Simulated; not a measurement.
Reaction (ligand exchange at the Si–F bond): `C[Si](O)(F)S` + NH₃ → `C[Si](N)(O)S` + H–F

Computed with an electronic-structure code on PBE0-D4/def2-TZVP structures; ΔE is electronic, products minus reactants. CCSD(T)/CBS is the MP2 limit (def2-TZVPP, def2-QZVPP) plus CCSD(T) − MP2 in def2-TZVPP, frozen cores. This one scheme is used for every species. Functionals use def2-TZVPP. B3LYP here is the variant with VWN-RPA as its local correlation; programs differ in this. One conformer a species, not always the lowest.

Task: Is it downhill or uphill in electronic energy at CCSD(T)/CBS, and by how much? (Best estimate.)

Result: Computed: Uphill: ΔE = +87.2 kJ/mol.

Task: What do these levels give: LDA (SPW92), B97M-V, B3LYP-D4, r2SCAN0-D4, RPA@PBE/def2-TZVPP, CCSD(T)/def2-TZVPP? (Best estimate.)

Result: the program gave: LDA (SPW92) 84.0, B97M-V 100.9, B3LYP-D4 91.8, r2SCAN0-D4 92.0, RPA@PBE/def2-TZVPP 90.4, CCSD(T)/def2-TZVPP 89.0 kJ/mol.

Largest T1 diagnostic among the species: 0.011.

In def2-TZVPP, CCSD(T) changes the Hartree–Fock value by −14.8 kJ/mol (the triples alone add −2.0 kJ/mol) and MP2 changes it by −18.3 kJ/mol. At CCSD(T), def2-SVP lies +5.9 kJ/mol from the extrapolated value and def2-TZVPP +1.8 kJ/mol. The D4 term adds −7.3 kJ/mol with B3LYP and −4.1 kJ/mol with PBE0; it sums over pairs of atoms, weighted by their polarisabilities, and B3LYP, whose exchange is more repulsive, gets the larger term.

Wall-clock times of runs on species here (2 to 12 atoms): PBE0-D4/def2-TZVPP single point (4 runs), 0.15 to 3.1 s each; CCSD(T)/def2-TZVPP single point (4 runs), 0.25 s to 2.8 min each. They ran on 2 to 4 threads of various AMD EPYC and Arm Neoverse processors (where recorded). Some hosts were shared, so the times are rough. The program was a development build.
